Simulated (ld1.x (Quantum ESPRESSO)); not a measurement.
Which change was made? (Pu, TM)

Pu, norm-conserving Troullier–Martins (Kleinman–Bylander form), made with ld1.x (Quantum ESPRESSO) 7.5 (PBEsol, scalar-relativistic). Core [Xe] 4f14 5d10 6s2, reference 5f6 6p6 6d0 7s0 7p0 (charge +2). Waves: 6p (bound): rc 2.20 bohr; 6d (bound, empty): rc 4.05 bohr; 5f (bound): rc 1.50 bohr; 7s (bound, empty): rc 3.10 bohr. Local part: the s channel. Core correction: a·sin(br)/r model core inside 1.00 bohr.

Cutoffs, loose and tight: the cutoffs (Ry, on a coarse ladder) from which the occupation-weighted sum of valence levels, in a spherical-Bessel basis at the reference potential, stays within 10 and 1 mRy of its value at 400 Ry. They do not see the model core or the augmentation charge, which bear on the density cutoff. Test errors are all-electron minus pseudo excitation energies from the reference, over the configurations 5f6 6p6 6d0 7s2 7p0; 5f6 6p6 6d0 7s1 7p0; 5f5 6p6 6d0 7s0 7p0; 5f4 6p6 6d0 7s0 7p0; 5f6 6p6 6d1 7s1 7p0; 5f6 6p6 6d0 7s1 7p1; 5f7 6p6 6d0 7s0 7p0; variants that change the core or the reference have their own tests. The largest error is taken over the tests solved by every variant that gives reliable tests at all, those not shown here included: 5f4 6p6 6d0 7s0 7p0; 5f5 6p6 6d0 7s0 7p0; 5f6 6p6 6d0 7s1 7p0; 5f6 6p6 6d0 7s1 7p1; 5f6 6p6 6d0 7s2 7p0; 5f7 6p6 6d0 7s0 7p0.

The base gives: outcome: generated; cutoff, loose: 110 Ry; cutoff, tight: 140 Ry; bound ghosts: none; largest test error (meV): -1820.

After one change the result is: outcome: generated; cutoff, loose: 160 Ry; cutoff, tight: 180 Ry; bound ghosts: s (extra level of the local part); largest test error (meV): -1852. Which change was it?
A. all radii but the core radius scaled by about 1.31 (s 4.06, p 2.88, d 5.32, f 1.96 bohr)
B. all radii but the core radius scaled by about 0.84 (s 2.62, p 1.86, d 3.42, f 1.26 bohr)
C. all radii but the core radius scaled by about 0.74 (s 2.28, p 1.62, d 2.98, f 1.10 bohr)

C. The others give: all radii but the core radius scaled by about 0.84 (s 2.62, p 1.86, d 3.42, f 1.26 bohr) → outcome: generated; cutoff, loose: 140 Ry; cutoff, tight: 160 Ry; bound ghosts: none; largest test error (meV): -1849 | all radii but the core radius scaled by about 1.31 (s 4.06, p 2.88, d 5.32, f 1.96 bohr) → outcome: generated; cutoff, loose: 80 Ry; cutoff, tight: 100 Ry; bound ghosts: none; largest test error (meV): -1335.

Time and hardware: 4 timed runs behind this took 2.6 to 3.7 s of wall time each, on one thread (processor not recorded).
